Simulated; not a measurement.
`[CH3][Al]([CH3])[OH]` + `CCSSCC` → `C[CH2][Al]([CH3])[OH]` + `CCSSC`  (formal exchange of groups at the Al–C bond)

Isolated molecules relaxed with PBE0-D4/def2-TZVP; ΔE leaves out vibrations. CBS: MP2 limit from def2 TZ/QZ plus the TZ coupled-cluster correction, frozen cores. Functionals use def2-TZVPP. B3LYP here is the variant with VWN-RPA as its local correlation; programs differ in this. Each species was taken in one conformer, which may not be the lowest.

```csv
level,ΔE (kJ/mol)
B3LYP,21.4
HF/CBS(def2),19.7
```

(1) What does CCSD(T)/CBS give? (An estimate is asked.)

Largest T1 diagnostic among the species: 0.011.

Answers

(1) The program gave: +24.9 kJ/mol. The listed levels differ from it by -3.5, -5.2 kJ/mol.

Leaving LDA and LC-ωPBE aside and taking each functional with its dispersion term where it has one, the values, not all of them listed here, spread over 3.2 kJ/mol, from ωB97X-V to B97M-V. LDA lies +5.1 kJ/mol from PBE without D4. In def2-TZVPP, CCSD(T) changes the Hartree–Fock value by +4.6 kJ/mol (the triples alone add +1.1 kJ/mol) and MP2 changes it by +6.7 kJ/mol.

CCSD(T)/CBS has its own doubt, a few kJ/mol and more with outer-core shells, so smaller differences from it don't rank the levels.

Wall-clock times of runs on species here: PBE0-D4/def2-TZVP vibrational analysis (4 runs), 2 to 4.7 min each. They ran on 2 to 4 threads of AMD EPYC 7R13 or Intel Xeon 6975P-C (where recorded), plus one NVIDIA H100 GPU for one of the runs. Some shared hosts and GPUs; development build.
